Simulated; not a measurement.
Harmonic frequencies (cm⁻¹) at PBE0-D4/def2-TZVP from the program: 79, 142, 235, 257, 344, 486, 526, 591, 728, 850, 880, 892, 912, 953, 2223, 2257, 2670, 3898.

Each molecule was computed in one conformer, which needn't be the lowest.

(1) Which molecule is it?
A. `O[SiH2]SS`
B. `BC=NB`
C. `OB1NB1F`
D. `O[SiH](S)S`

Answers

(1) A.

Wall-clock times of runs on species here: PBE0-D4/def2-TZVP vibrational analysis (4 runs), 66 s to 2.2 min each. They ran on 2 to 4 threads of Arm Neoverse V1 or Arm Neoverse V2 (where recorded). Some shared hosts; development build.
